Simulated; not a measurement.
Nudged elastic band run: H6N2OSi

Input:

```yaml
crystal:
  periodic: [false, false, false]
  atoms:
    - { symbol: Si, position_ang: [0.081436, -0.175628, -0.306042] }
    - { symbol: H, position_ang: [0.924453, -1.189947, -1.049286] }
    - { symbol: O, position_ang: [-0.70968, 0.748389, -1.478623] }
    - { symbol: H, position_ang: [-0.214313, 0.805513, -2.313448] }
    - { symbol: "N", position_ang: [1.214044, 0.583948, 0.761478] }
    - { symbol: "N", position_ang: [-1.228007, -0.687054, 0.693582] }
    - { symbol: H, position_ang: [0.912584, 1.35456, 1.362861] }
    - { symbol: H, position_ang: [2.192283, 0.686609, 0.484705] }
    - { symbol: H, position_ang: [-2.12446, -0.943004, 0.277844] }
    - { symbol: H, position_ang: [-1.048341, -1.183388, 1.566931] }
magnetization:
  spin_polarized: true
basis:
  gaussian: { orbitals: def2-SVP }
hamiltonian:
  xc: pbe
  dispersion: d4
neb:
  order_check: false
  images: 5
  f_tol: 0.03
  max_iterations: 60
  final_atoms:
    - { symbol: Si, position_ang: [-0.17742564, 0.26803667, 0.19478645] }
    - { symbol: H, position_ang: [0.69625787, -0.81201976, -3.85239027] }
    - { symbol: O, position_ang: [-0.26092437, 0.51798108, -1.33258428] }
    - { symbol: H, position_ang: [0.44076997, -0.45356344, -3.21500519] }
    - { symbol: "N", position_ang: [1.06740688, 0.81562113, 1.22097246] }
    - { symbol: "N", position_ang: [-1.32006905, -0.59392013, 1.11986165] }
    - { symbol: H, position_ang: [1.12992797, 0.66550903, 2.22764634] }
    - { symbol: H, position_ang: [1.84569414, 1.35550955, 0.84102076] }
    - { symbol: H, position_ang: [-2.14111545, -1.00107591, 0.67088204] }
    - { symbol: H, position_ang: [-1.28052331, -0.76208022, 2.12481205] }
  initial_path:
    images:
      - { positions_ang: [[0.081436, -0.175628, -0.306042], [0.924453, -1.189947, -1.049286], [-0.70968, 0.748389, -1.478623], [-0.214313, 0.805513, -2.313448], [1.214044, 0.583948, 0.761478], [-1.228007, -0.687054, 0.693582], [0.912584, 1.35456, 1.362861], [2.192283, 0.686609, 0.484705], [-2.12446, -0.943004, 0.277844], [-1.048341, -1.183388, 1.566931]] }
      - { positions_ang: [[0.00923246, -0.03929095, -0.28595033], [0.81448571, -1.09027158, -1.22007113], [-0.63698256, 0.7923318, -1.52276281], [-0.09266623, 0.48699137, -2.22069281], [1.17418166, 0.65791595, 0.76653742], [-1.23738527, -0.66104016, 0.7001239], [1.04947793, 1.03265357, 1.46201194], [2.0767666, 0.91097628, 0.45881098], [-2.11672766, -0.95237393, 0.28906023], [-1.04038365, -1.13789435, 1.5729346]] }
      - { positions_ang: [[-0.06297107, 0.0970461, -0.26585866], [0.70451843, -0.99059615, -1.39085625], [-0.56428513, 0.83627461, -1.56690262], [0.02898054, 0.16846974, -2.12793761], [1.13431933, 0.7318839, 0.77159684], [-1.24676354, -0.63502632, 0.7066658], [1.18637185, 0.71074713, 1.56116288], [1.96125021, 1.13534356, 0.43291695], [-2.10899531, -0.96174386, 0.30027647], [-1.0324263, -1.09240071, 1.57893819]] }
      - { positions_ang: [[-0.13517461, 0.23338315, -0.24576699], [0.59455114, -0.89092073, -1.56164138], [-0.49158769, 0.88021741, -1.61104242], [0.15062732, -0.1500519, -2.03518242], [1.09445699, 0.80585184, 0.77665626], [-1.25614182, -0.60901248, 0.7132077], [1.32326578, 0.3888407, 1.66031382], [1.84573381, 1.35971084, 0.40702293], [-2.10126297, -0.97111378, 0.3114927], [-1.02446895, -1.04690706, 1.58494179]] }
      - { positions_ang: [[-0.14925829, 0.24493432, -0.09891584], [0.62845338, -0.86462041, -2.32522434], [-0.41469992, 0.75947197, -1.51822304], [0.24734153, -0.25122241, -2.42845667], [1.08544029, 0.80910827, 0.92476166], [-1.2774509, -0.6039817, 0.84875902], [1.25881984, 0.48106348, 1.84942466], [1.84572059, 1.35831041, 0.55168887], [-2.11454713, -0.98110116, 0.43128915], [-1.1098204, -0.95196478, 1.76489854]] }
      - { positions_ang: [[-0.16334197, 0.2564855, 0.0479353], [0.66235563, -0.83832008, -3.08880731], [-0.33781214, 0.63872652, -1.42540366], [0.34405575, -0.35239292, -2.82173093], [1.07642359, 0.8123647, 1.07286706], [-1.29875997, -0.59895091, 0.98431034], [1.1943739, 0.57328626, 2.0385355], [1.84570736, 1.35690998, 0.69635482], [-2.12783129, -0.99108853, 0.55108559], [-1.19517186, -0.8570225, 1.94485529]] }
      - { positions_ang: [[-0.17742564, 0.26803667, 0.19478645], [0.69625787, -0.81201976, -3.85239027], [-0.26092437, 0.51798108, -1.33258428], [0.44076997, -0.45356344, -3.21500519], [1.06740688, 0.81562113, 1.22097246], [-1.32006905, -0.59392013, 1.11986165], [1.12992797, 0.66550903, 2.22764634], [1.84569414, 1.35550955, 0.84102076], [-2.14111545, -1.00107591, 0.67088204], [-1.28052331, -0.76208022, 2.12481205]] }
```

Launched with:

```bash
$ dft run input.yaml --threads 2 --pin off --max-ram 3072MiB --backend cpu --events-out ev --progress --plain --runs-dir out
```

Output, in part (warnings, iteration lines, the closing report on the highest movable image, with atoms numbered from 0):

```
NEB end point (image 0): max|allowed force component| = 1.322e-2 eV/Å (the criterion of neb.relax_end_points is 1.000e-2)
NEB end point (image 6): max|allowed force component| = 1.880e-2 eV/Å (the criterion of neb.relax_end_points is 1.000e-2)
NEB iter   1: max|band force component| = 2.190e1 eV/Å  barrier→ = 3.3002 eV  barrier← = 1.7943 eV  Δτ_max = 0.1988 Å  (203 SCF iters)
NEB iter   2: max|band force component| = 2.335e0 eV/Å  barrier→ = 2.2559 eV  barrier← = 0.7500 eV  Δτ_max = 0.1998 Å  (158 SCF iters)
NEB iter   3: max|band force component| = 1.210e0 eV/Å  barrier→ = 2.3752 eV  barrier← = 0.8693 eV  Δτ_max = 0.1491 Å  (151 SCF iters)
NEB iter   4: max|band force component| = 1.533e0 eV/Å  barrier→ = 2.2955 eV  barrier← = 0.7896 eV  Δτ_max = 0.0761 Å  (157 SCF iters)
NEB iter   5: max|band force component| = 9.004e-1 eV/Å  barrier→ = 2.0928 eV  barrier← = 0.5869 eV  Δτ_max = 0.0756 Å  (149 SCF iters)
NEB iter   6: max|band force component| = 8.920e-1 eV/Å  barrier→ = 1.9417 eV  barrier← = 0.4357 eV  Δτ_max = 0.1451 Å  (150 SCF iters)
NEB iter   7: max|band force component| = 1.825e0 eV/Å  barrier→ = 1.7897 eV  barrier← = 0.2837 eV  Δτ_max = 0.0720 Å  (150 SCF iters)
NEB iter   8: max|band force component| = 4.437e-1 eV/Å  barrier→ = 1.6707 eV  barrier← = 0.1648 eV  CI = image 3  Δτ_max = 0.1317 Å  (146 SCF iters)
NEB iter   9: max|band force component| = 9.464e-1 eV/Å  barrier→ = 1.8533 eV  barrier← = 0.3473 eV  CI = image 3  Δτ_max = 0.0647 Å  (150 SCF iters)
NEB iter  10: max|band force component| = 1.121e0 eV/Å  barrier→ = 1.9339 eV  barrier← = 0.4279 eV  CI = image 3  Δτ_max = 0.0336 Å  (144 SCF iters)
NEB iter  11: max|band force component| = 1.185e0 eV/Å  barrier→ = 1.9914 eV  barrier← = 0.4855 eV  CI = image 3  Δτ_max = 0.0656 Å  (154 SCF iters)
NEB iter  12: max|band force component| = 1.111e0 eV/Å  barrier→ = 2.0122 eV  barrier← = 0.5063 eV  CI = image 3  Δτ_max = 0.1308 Å  (153 SCF iters)
NEB iter  13: max|band force component| = 9.129e-1 eV/Å  barrier→ = 2.0407 eV  barrier← = 0.5348 eV  CI = image 3  Δτ_max = 0.1993 Å  (153 SCF iters)
NEB iter  14: max|band force component| = 7.541e-1 eV/Å  barrier→ = 2.0860 eV  barrier← = 0.5801 eV  CI = image 3  Δτ_max = 0.2000 Å  (151 SCF iters)
NEB iter  15: max|band force component| = 2.674e0 eV/Å  barrier→ = 2.2156 eV  barrier← = 0.7097 eV  CI = image 3  Δτ_max = 0.0999 Å  (153 SCF iters)
NEB iter  16: max|band force component| = 1.396e0 eV/Å  barrier→ = 2.1407 eV  barrier← = 0.6348 eV  CI = image 3  Δτ_max = 0.0692 Å  (146 SCF iters)
NEB iter  17: max|band force component| = 7.257e-1 eV/Å  barrier→ = 2.1427 eV  barrier← = 0.6368 eV  CI = image 3  Δτ_max = 0.1166 Å  (153 SCF iters)
NEB iter  18: max|band force component| = 3.930e-1 eV/Å  barrier→ = 2.1340 eV  barrier← = 0.6281 eV  CI = image 3  Δτ_max = 0.0316 Å  (151 SCF iters)
NEB iter  19: max|band force component| = 1.508e-1 eV/Å  barrier→ = 2.1220 eV  barrier← = 0.6160 eV  CI = image 3  Δτ_max = 0.0579 Å  (141 SCF iters)
NEB iter  20: max|band force component| = 8.095e-2 eV/Å  barrier→ = 2.1192 eV  barrier← = 0.6132 eV  CI = image 3  Δτ_max = 0.0296 Å  (141 SCF iters)
NEB iter  21: max|band force component| = 3.470e-2 eV/Å  barrier→ = 2.1184 eV  barrier← = 0.6125 eV  CI = image 3  Δτ_max = 0.0102 Å  (133 SCF iters)
NEB iter  22: max|band force component| = 2.134e-2 eV/Å  barrier→ = 2.1182 eV  barrier← = 0.6123 eV  CI = image 3  Δτ_max = 0.0000 Å  (277 SCF iters)
Total energy: -12986.74116889 eV, -477.2539352274 hartree
Atom 0 at    -0.154278     0.264633    -0.253120 Å, force     0.012368    -0.015386     0.011115 eV/Å
Atom 1 at     0.607480    -0.938008    -1.491133 Å, force    -0.002260     0.000696     0.004491 eV/Å
Atom 2 at    -0.561682     1.028000    -1.594892 Å, force    -0.010724     0.013392    -0.015751 eV/Å
Atom 3 at     0.163050    -0.163604    -1.902055 Å, force     0.001878    -0.000997     0.006072 eV/Å
Atom 4 at     1.129006     0.775581     0.744417 Å, force    -0.001208    -0.006077    -0.011280 eV/Å
Atom 5 at    -1.238340    -0.681808     0.654584 Å, force     0.003140     0.014892     0.010570 eV/Å
Atom 6 at     1.418152     0.324051     1.612788 Å, force    -0.003900     0.008261     0.001724 eV/Å
Atom 7 at     1.839616     1.404392     0.367870 Å, force     0.001059    -0.002061     0.002928 eV/Å
Atom 8 at    -2.097172    -1.041771     0.238063 Å, force     0.000026     0.000256    -0.004689 eV/Å
Atom 9 at    -1.105833    -0.971467     1.623479 Å, force    -0.000379    -0.012977    -0.005179 eV/Å
Dipole moment:     0.215898    -0.405467     0.798681 e Å
```

The forces met the threshold. Neighbouring images differ by up to 1.8 eV, so the band resolves the path poorly. A vibrational analysis at the climbing image gives one clearly imaginary mode, 1156i cm⁻¹: a first-order saddle point. The orbitals stay closed-shell, which can raise the energy where a bond breaks towards radicals; this wasn't checked here.

Final band (atoms are numbered from 1 in the order of the input):

| image | path coordinate (Å) | energy (kJ/mol) | Si1–H2 (Å) | O3–H4 (Å) | H2–H4 (Å) |
| --- | --- | --- | --- | --- | --- |
| 0 | 0.00 | 0.0 | 1.51 | 0.97 | 2.62 |
| 1 | 0.88 | 11.7 | 1.51 | 0.97 | 2.42 |
| 2 | 1.77 | 32.9 | 1.53 | 0.98 | 1.99 |
| 3 | 2.65 | 204.4 | 1.89 | 1.43 | 0.98 |
| 4 | 3.88 | 148.5 | 3.08 | 2.36 | 0.77 |
| 5 | 5.11 | 146.2 | 3.74 | 2.29 | 0.77 |
| 6 | 6.33 | 145.3 | 4.28 | 2.23 | 0.77 |

Time of the run: 2.6 min on 2 threads of Intel(R) Xeon(R) Platinum 8488C (Sapphire Rapids), on a shared host, peak memory 0.17 GiB.
